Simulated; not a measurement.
The gradient vanishes at this geometry of C2H5FSi2 (drawn as FC1=C([SiH3])[SiH2]1).

```xyz
10

F     -1.2756    -2.1069    -0.7764
C     -1.1292    -0.8593    -0.3118
C     -0.0714    -0.0897    -0.0329
Si     1.7870    -0.0940    -0.0495
Si    -1.7203     0.7347     0.2882
H      2.2941     1.2226     0.4381
H      2.2893    -0.3259    -1.4388
H      2.3076    -1.1770     0.8407
H     -2.2314     0.9157     1.6784
H     -2.2500     1.7798    -0.6359
```
Charge 0, spin multiplicity 1.

Q: Is this stationary point a minimum or a saddle point for PBE/def2-TZVP, restricted? Give the evidence from the Hessian.

A: First-order saddle, 64i cm⁻¹. Harmonic wavenumbers (cm⁻¹): 64i, 121, 172, 292, 402, 492, 531, 596, 628, 632, 658, 731, 814, 885, 907, 916, 953, 1174, 1631, 2162, 2166, 2169, 2181, 2182. The lowest imaginary mode moves mainly H7, H8, H6. Stepping along it and relaxing lowers the energy by 0.45 kcal/mol: the bonds are kept (that point against this one: another conformation, H–Si–C–Si torsions 59/75/180° against 0/75/120°), and the point group is then Cs (minimum).
